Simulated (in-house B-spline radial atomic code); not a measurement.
# PBE0 excitations of Rn

Method: PBE0. Computed with a B-spline radial code for spherical atoms: linear response of the closed shell [Xe] 4f14 5d10 6s2 6p6 with the functional's adiabatic kernel; scalar-relativistic (spin-free one-electron X2C), finite nucleus, no spin-orbit coupling, no double excitations, S, P, D and F terms only; shells from n = 4 respond. Only terms of natural parity with L up to 3 were computed.

Spin-orbit coupling is strong here, so these LS terms don't match observed levels.

Command:
```bash
python run_td.py task.json out
```
Settings (radii: box in bohr, nucleus in fm):
```
Z                        86
electrons                86
configuration            [Xe] 4f14 5d10 6s2 6p6
hamiltonian              x2c
method                   pbe0
box_radius               75
rms_radius               5.6915
intervals                76
```

Time taken, with all properties: 12 s on 1 thread of Arm Neoverse N1, on a shared host.

The lowest states, in the order of their Tamm-Dancoff energies; the method's threshold (minus the highest occupied level) is 8.946 eV. Labels give the largest channel, * marks a mixed state, and oscillator strengths are full-response dipole values. Semilocal kernels can invert the small singlet-triplet splittings of Rydberg terms. Energies in eV:

```
     state  full response  Tamm-Dancoff  oscillator strength
6p → 7s 3P          7.312         7.327                    -
6p → 7s 1P          7.566         7.573                0.419
6p → 7p 3S          8.459         8.464                    -
6p → 7p 3D              ?             ?                    -
6p → 7p 1D          8.593         8.595                    -
6p → 7p 1S              ?             ?                    -
```

Where does 6p → 7p 3D lie?

At 8.564 eV in full response, 8.567 eV in Tamm-Dancoff.

Where does 6p → 7p 1S lie?

At 8.672 eV in full response.

How large is the singlet-triplet splitting of 6p → 7s (P terms) in Tamm-Dancoff?

0.246 eV, from the unrounded values.

What polarisabilities and dispersion coefficient does the method give?

Dipole 34.31 bohr³, quadrupole 285.2 bohr⁵, C6 422.2 hartree·bohr⁶ for two such species. Recommended dipole value: 35 ± 2 bohr³ (Schwerdtfeger and Nagle, table of static dipole polarizabilities (2023 update)), which includes relativity and correlation.
